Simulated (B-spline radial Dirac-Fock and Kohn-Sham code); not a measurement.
**Magnetic form factor of the 4d shell of Rn⁴⁹⁺**

System: the Rn⁴⁹⁺ ion, configuration 1s2 2s2 2p6 3s2 3p6 3d10 4s2 4p6 4d1.

Input file task.json (cfg lists n, l and occupation; rrms is the nuclear radius in fm):

```json
{"items": [{
  "Z": 86,
  "q": 49,
  "cfg": [[1, 0, 2], [2, 0, 2], [2, 1, 6], [3, 0, 2], [3, 1, 6], [3, 2, 10], [4, 0, 2], [4, 1, 6], [4, 2, 1]],
  "A": 222,
  "rrms": 5.6915,
  "do": ["scatter"],
  "s": [0.0, 0.03, 0.04, 0.06, 0.07, 0.09, 0.11, 0.14, 0.18, 0.23, 0.29, 0.37, 0.47, 0.6, 0.76, 0.97, 1.23, 1.56, 1.98, 2.51, 3.18, 4.04, 5.13],
  "pz": [0, 0.1, 0.2, 0.3, 0.4, 0.5, 0.6, 0.8, 1.0, 1.2, 1.4, 1.6, 1.8, 2.0, 2.5, 3.0, 4.0, 5.0, 7.0, 10.0, 15.0, 20.0, 30.0, 40.0, 60.0, 100.0],
  "hv_scatter": [1000, 2000, 5000, 8047.8, 17479.3, 20000, 30000, 50000]
}]}
```

Run with: `python xray_run.py task.json out`

These are calculated numbers from an atomic code on a B-spline grid; the model is configuration-average Dirac-Fock orbitals. ⟨j_K⟩ is the integral of the 4d radial density with the spherical Bessel function j_K(4πsr), s = sin θ/λ.

```
s (Å⁻¹)    ⟨j0⟩    ⟨j2⟩    ⟨j4⟩
      0  1.0000  0.0000  0.0000
   0.03  0.9992  0.0003  0.0000
   0.04  0.9985  0.0006  0.0000
   0.06  0.9966  0.0014  0.0000
   0.07  0.9954  0.0018  0.0000
   0.09  0.9924  0.0030  0.0000
   0.11  0.9887  0.0045  0.0000
   0.14  0.9817  0.0073  0.0000
   0.18  0.9700  0.0119  0.0001
   0.23  0.9514  0.0193  0.0001
   0.29  0.9236  0.0301  0.0003
   0.37  0.8783  0.0475  0.0009
   0.47  0.8102  0.0730  0.0021
    0.6  0.7074  0.1096  0.0053
   0.76  0.5688  0.1549  0.0124
   0.97  0.3878  0.2041  0.0276
   1.23  0.1988  0.2349  0.0547
   1.56  0.0486  0.2195  0.0933
```

Radial moments of the shell: ⟨r²⟩ = 0.1275, ⟨r⁴⟩ = 0.02362, ⟨r⁶⟩ = 0.005702 in powers of bohr.
